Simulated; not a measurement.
Consider the ligand exchange at the Si–S bond: `CC(C)S[SiH3]` + `[OH][GeH2][F]` → `[F][GeH2][O][SiH3]` + `CC(C)S`.

Program: an electronic-structure code. Geometries: PBE0-D4/def2-TZVP. ΔE: electronic, gas phase. CCSD(T)/CBS is the MP2 limit (def2-TZVPP, def2-QZVPP) plus CCSD(T) − MP2 in def2-TZVPP, frozen cores. DFT in def2-TZVPP. B3LYP here is the variant with VWN-RPA as its local correlation; programs differ in this. For Ge outer-core shells are correlated without core-valence functions, which leaves a few kJ/mol of doubt a bond. Scalar relativity is left out up to krypton. One conformer a species, not always the lowest.

`CC(C)S[SiH3]`:

```xyz
15

C    -0.112   -0.642   -1.304
C    -0.373   -0.454    0.178
C    -1.731   -0.993    0.589
S    -0.322    1.319    0.667
Si    1.759    1.721    0.535
H    -0.863   -0.114   -1.895
H    -0.158   -1.706   -1.560
H     0.870   -0.268   -1.597
H     0.403   -0.960    0.759
H    -1.801   -2.054    0.338
H    -1.897   -0.879    1.661
H    -2.531   -0.467    0.062
H     1.952    3.068    1.126
H     2.273    1.724   -0.861
H     2.530    0.704    1.302
```

`[OH][GeH2][F]`:

Z-matrix (Å, degrees):
```
Ge
F 1 1.738
O 1 1.761 2 107.6
H 1 1.526 2 107.8 3 114.3
H 1 1.534 2 105.1 3 -119.6
H 3 0.960 1 113.6 2 -67.0
```

`[F][GeH2][O][SiH3]`:

Cartesian coordinates in Å:
```
F -0.240 -2.355 -0.045
Ge 0.555 -1.126 -0.975
O -0.225 0.388 -0.564
Si -0.528 1.210 0.826
H 0.274 -1.407 -2.450
H 2.017 -1.118 -0.518
H -1.827 0.788 1.408
H 0.552 0.964 1.820
H -0.578 2.656 0.497
```

`CC(C)S`:

Z-matrix (Å, degrees):
```
C
C 1 1.518
H 1 1.090 2 111.4
H 1 1.094 2 110.6 3 120.1
H 1 1.094 2 110.4 3 -120.8
C 2 1.518 1 112.3 3 178.7
S 2 1.822 1 111.9 3 -54.5
H 2 1.095 1 109.0 3 57.8
H 6 1.094 2 110.6 1 61.2
H 6 1.095 2 110.4 1 -57.9
H 6 1.090 2 111.4 1 -178.7
H 7 1.344 2 96.4 1 -63.5
```

```csv
level,ΔE (kcal/mol),difference from CCSD(T)/CBS
PBE-D4,-6.2,4.2
r2SCAN-D4,-9.2,1.2
PBE0-D4,-7.6,2.8
B3LYP-D4,-10.6,-0.2
ωB97X-V,-10.6,-0.2
ωB97M-V,-10.4,0.0
B2PLYP,-11.6,-1.2
PBE,-7.0,3.4
r2SCAN,-9.4,1.0
PBE0,-8.3,2.1
B3LYP,-11.8,-1.4
HF/def2-TZVPP,-16.5,-6.1
MP2/def2-TZVPP,-10.3,0.1
SCS-MP2/def2-TZVPP,-12.1,-1.7
CCSD/def2-TZVPP,-12.2,-1.8
CCSD(T)/def2-TZVPP,-11.1,-0.7
HF/def2-QZVPP,-17.0,-6.6
MP2/def2-QZVPP,-10.1,0.3
SCS-MP2/def2-QZVPP,-11.8,-1.4
HF/CBS(def2),-17.1,-6.7
MP2/CBS(def2),-9.6,0.8
CCSD/CBS(def2),-11.4,-1.0
CCSD(T)/CBS,-10.4,0
```

Largest T1 diagnostic among the species: 0.012.

In def2-TZVPP, CCSD(T) changes the Hartree–Fock value by +5.4 kcal/mol (the triples alone add +1.1 kcal/mol) and MP2 changes it by +6.1 kcal/mol. The D4 term adds +1.2 kcal/mol with B3LYP and +0.7 kcal/mol with PBE0; it sums over pairs of atoms, weighted by their polarisabilities, and B3LYP, whose exchange is more repulsive, gets the larger term. From PBE to PBE0 (25 % exact exchange), in def2-TZVPP and without D4, ΔE moves by −1.3 kcal/mol.

CCSD(T)/CBS has its own doubt, a few kJ/mol and more with outer-core shells, so smaller differences from it don't rank the levels.

Wall-clock times of runs on species here (6 to 15 atoms): PBE-D4/def2-TZVPP single point (4 runs), 1.2 to 2.6 s each on 2 to 4 threads, plus one NVIDIA H100 GPU for one of the runs; r2SCAN-D4/def2-TZVPP single point (4 runs), 2.2 to 4.5 s each on 2 to 4 threads, plus one NVIDIA H100 GPU for one of the runs; CCSD(T)/def2-QZVPP single point, 3.1 s on one NVIDIA H100 GPU, with 2 threads; wB97M-V/def2-TZVPP single point (4 runs), 3.6 to 10 s each on 2 to 4 threads, plus one NVIDIA H100 GPU for one of the runs; PBE0-D4/def2-TZVP relaxation (4 runs), 10 to 87 s each on 2 to 4 threads, plus one NVIDIA H100 GPU for one of the runs; PBE0-D4/def2-TZVP vibrational analysis (3 runs), 44 to 96 s each on 2 to 4 threads. The processor was AMD EPYC 7R13 (where recorded). Some hosts and some GPUs were shared, so the times are rough. The program was a development build.
